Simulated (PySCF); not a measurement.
The PySCF input, for F₂HSi–AsH₂ with its Si–H bond stretched to 1.8 times its relaxed length:
```python
from pyscf import gto, scf, mcscf
import numpy

mol = gto.M(
    atom='''
Si   -0.930746   -0.047939    0.503909
F    -1.612738    1.331836    0.044548
F    -1.731821   -1.102310   -0.405199
As    1.250443   -0.021578   -0.217325
H    -1.831545   -0.450856    2.923296
H     1.603350   -1.246231    0.579894
H     1.694674    0.835495    0.934939
''',
    basis='sto-3g',
    charge=0,
    spin=0,
    verbose=4,
)

mf = scf.RHF(mol)
mf.kernel()
mc = mcscf.CASSCF(mf, 5, 6)
mc.fix_spin_(ss=0.0)
mc = mc.state_average_([0.5, 0.5])
mc.kernel()
```

Estimate the number of basis functions that SA2-CASSCF(6,5)/STO-3G (PySCF) returns for this input.

40

What total energy of the lowest state does SA2-CASSCF(6,5)/STO-3G give?

-2692.642688 Ha

Estimate the SCF-reference dipole moment that SA2-CASSCF(6,5)/STO-3G returns for this input.

2.01 D

Estimate the SCF-reference HOMO-LUMO gap that SA2-CASSCF(6,5)/STO-3G returns for this input.

8.88 eV

Predict the SCF-reference HOMO energy from SA2-CASSCF(6,5)/STO-3G.

-5.67 eV

Estimate the nuclear repulsion energy that SA2-CASSCF(6,5)/STO-3G returns for this input.

349.2957 Eh
